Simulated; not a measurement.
Spin states of [K(OH)]+, started from a rough parent molecule geometry. Each multiplicity (2, 4) was relaxed separately from this start (or a copy with other small noise):

```xyz
3

K     -1.2014    -0.7129    -1.0016
O      0.4071    -0.0437     0.3303
H      0.7943     0.7565     0.6713
```

Charge 1. Energies are electronic, without zero-point terms. Only these multiplicities were tried. The multiplicity alone is fixed; the spatial state is the one that the search reached.

Results with B3LYP (VWN5)/def2-TZVP (unrestricted):

```csv
state,ΔE (kcal/mol),<S²>,point group,bonding,Hessian
doublet,0.0,0.75,C∞v,same bonds,minimum
quartet,114.1,3.75,Cs,"complex of KO + H (closest contact K···H 3.2 Å, total charge +1)",very flat minimum (lowest mode 15 cm⁻¹; its symmetry is not resolved)
```

- doublet: distances K1–O2 2.690 Å.
- quartet: distances K1–O2 3.012 Å.

doublet: This linear structure has bending modes that are not degenerate, as happens for one component of a Π or Δ state; one real determinant describes such a state only in part.
quartet: Which piece holds the charge and spin is not read from the run.
